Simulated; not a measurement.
Input (HSE06/def2-TZVPD):

Input:
```yaml
crystal:
  periodic: [false, false, false]
  atoms:
    - {symbol: S, position_ang: [0.06884914, -0.00016779, 0.00091141]}
    - {symbol: H, position_ang: [-1.27690035, 0.00311193, -0.01690334]}
    - {symbol: H, position_ang: [0.04728824, 1.48098897, 0.01190052]}
    - {symbol: H, position_ang: [0.04036881, -1.48120260, -0.01074014]}
    - {symbol: H, position_ang: [0.02419628, -0.01138032, 1.48155026]}
    - {symbol: H, position_ang: [0.06346077, 0.01116670, -1.48038987]}
basis:
  gaussian:
    orbitals: def2-TZVPD
hamiltonian:
  xc: {name: HSE06}
magnetization: {spin_polarized: true, initial_magnetization: 1}
output: {forces: true}
```

Output:

```
Functional definition: HSE06
integrals: 0.02 GiB planned
570 factors; their error is unknown
integrals: 0.05 GiB planned
112 factors; integrals over basis functions are off by at most 3.4e-6 eV
mean field: 0.29 GiB planned
mean field evaluation 1: about -10906.9649 eV, gradient 6.9e0 eV
mean field evaluation 2: about -10907.1576 eV, gradient 5.8e0 eV
mean field evaluation 4: about -10907.3400 eV, gradient 3.2e-1 eV
mean field evaluation 8: about -10907.3617 eV, gradient 8.1e-2 eV
mean field -10907.36176435 eV, -400.8381515647 hartree, gradient 6.7e-5 eV, S^2 0.755100; 0 other end points of the search recorded, 0 dependent functions left out
the calculation of the forces begins
reference -10907.36181763 eV, -400.8381535226 hartree; 11, 10 occupied and 80, 81 virtual orbitals, 570 factors
Total energy: -10907.36181763 eV, -400.8381535226 hartree
Atom 0 at     0.068849    -0.000168     0.000911 Å, force    -0.036632     0.000089    -0.000485 eV/Å
Atom 1 at    -1.276900     0.003112    -0.016903 Å, force    -0.004432     0.000011    -0.000059 eV/Å
Atom 2 at     0.047288     1.480989     0.011901 Å, force     0.010040    -0.096464    -0.000601 eV/Å
Atom 3 at     0.040369    -1.481203    -0.010740 Å, force     0.010491     0.096414     0.000873 eV/Å
Atom 4 at     0.024196    -0.011380     1.481550 Å, force     0.011544     0.000709    -0.096296 eV/Å
Atom 5 at     0.063461     0.011167    -1.480390 Å, force     0.008988    -0.000759     0.096568 eV/Å
Dipole moment:    -0.131499     0.000320    -0.001741 e Å
```
